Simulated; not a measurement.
Minus the highest occupied eigenvalue as an estimate of the ionisation energy, Db to Db14+. The LB94 potential has the -1/r tail that LDA and GGA lack but no energy functional. All-electron calculation, non-relativistic Kohn-Sham, LB94 model potential, spin-polarised, spherical densities, point nucleus; open shells are filled with parallel spins first (spin-orbit coupling, left out, can overturn this in heavy ions); relativity is left out, which matters for an element this heavy. Program: a radial shooting solver on a logarithmic mesh with Libxc functionals.

species,configuration,HOMO,-e(HOMO) (eV),<r> (bohr),"IE, NIST (eV)",kind
Db,[Rn] 5f14 6d3 7s2,7s down,6.777,3.81,6.8,theory
Db+,[Rn] 5f14 6d2 7s2,7s down,13.963,3.40,14,theory
Db2+,[Rn] 5f14 6d2 7s1,7s up,21.800,3.17,23,theory
Db3+,[Rn] 5f14 6d2,6d up,36.111,1.98,33,theory
Db4+,[Rn] 5f14 6d1,6d up,47.848,1.89,43,theory
Db5+,[Rn] 5f14,6p,92.134,1.46,86,theory
Db6+,[Rn] 5f13,6p down,109.03,1.42,99,theory
Db7+,[Rn] 5f12,6p down,126.55,1.38,126,theory
Db8+,[Rn] 5f11,6p down,144.66,1.35,145,theory
Db9+,[Rn] 5f10,6p down,163.33,1.32,172,theory
Db10+,[Rn] 5f9,6p down,182.51,1.29,196,theory
Db11+,[Rn] 5f8,6p down,202.19,1.27,221,theory
Db12+,[Rn] 5f7,6p down,222.34,1.24,254,theory
Db13+,[Rn] 5f6,6p down,243.59,1.22,274,theory
Db14+,[Rn] 5f5,6p down,265.33,1.20,307,theory

Reference values: NIST Atomic Spectra Database (exp. = measured, semi-emp. = semi-empirical, theory = theoretical value adopted there). Relativity is left out here, which matters for elements this heavy. Open shells are spherical and high-spin; term and fine-structure splittings are not resolved.

Timing: 15 timed runs behind this took 0.32 to 5.6 s of wall time each (median 0.34 s), on one thread (processor not recorded).
